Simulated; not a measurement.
Task: Successive ionisation energies (eV) of one element, from differences of total energies of ions in their ground configurations, starting at charge 44: 2294.1, 2359.4, 2425.2, 2491.2, 2557.5, 2899.0, 2964.0, 3028.2, 3111.4, 3177.9, 3243.3, 3589.8, 3665.0, 6030.6, 6183.1, 6336.5, 6490.6, 6645.2, 6844.8, 7005.4, 7166.8, 7329.0. Method: scalar-relativistic Kohn-Sham, PBEsol, spin-polarised, spherical densities, finite nucleus; open shells are filled with parallel spins first (spin-orbit coupling, left out, can overturn this in heavy ions); Fermi nuclear charge, rms radius 5.5391 fm; computed with a radial shooting solver on a logarithmic mesh with Libxc functionals. Which element is it?

Result: Astatine (Z = 85). The first species listed is At44+ in [Kr] 4d5, the last At65+ in [Ar] 3d2.

Cost: 23 timed runs behind this needed 0.17 to 0.26 s of wall time each (median 0.22 s), on one thread (processor not recorded).
